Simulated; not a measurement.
Consider the cleavage of the Si–Al bond: `[CH3][Al]([SiH3])[SiH3]` + `NBF` → `FBN[SiH3]` + `[CH3][AlH][SiH3]`.

Program: an electronic-structure code. Geometries: PBE0-D4/def2-TZVP. ΔE: electronic, gas phase. CBS: MP2 limit from def2 TZ/QZ plus the TZ coupled-cluster correction, frozen cores. This one scheme is used for every species. Functionals use def2-TZVPP. HSE06 is defined as in plane-wave codes. Each species was taken in one conformer, which may not be the lowest.

| level | ΔE (kcal/mol) |
| --- | --- |
| HSE06-D4 | -3.7 |
| CAM-B3LYP-D4 | -8.7 |
| ωB97M-V | -8.8 |
| HSE06 | -3.8 |

**Question.** What does CCSD(T)/CBS give? (Estimate.)

**Answer.** Computed: -7.8 kcal/mol. The listed levels differ from it by 4.1, -0.9, -1.0, 4.0 kcal/mol.

Largest T1 diagnostic among the species: 0.013.

At CCSD(T), def2-SVP lies +0.9 kcal/mol from the extrapolated value and def2-TZVPP +0.3 kcal/mol. From BLYP to BHLYP (50 % exact exchange), in def2-TZVPP and without D4, ΔE moves by −3.3 kcal/mol. In def2-TZVPP, CCSD(T) changes the Hartree–Fock value by +4.5 kcal/mol (the triples alone add +0.6 kcal/mol) and MP2 changes it by +2.6 kcal/mol.

CCSD(T)/CBS has its own doubt, a few kJ/mol and more with outer-core shells, so smaller differences from it don't rank the levels.

Wall times of runs on species here (6 to 13 atoms): HSE06-D4/def2-TZVPP single point, 0.55 s on 2 threads; PBE0-D4/def2-TZVP vibrational analysis (4 runs), 11 s to 1.8 min each on 2 threads, plus one NVIDIA H100 GPU for one of the runs. They ran on AMD EPYC 7R13 or Intel Xeon 6975P-C (where recorded). Some hosts and some GPUs were shared with other jobs. The program was a development build.
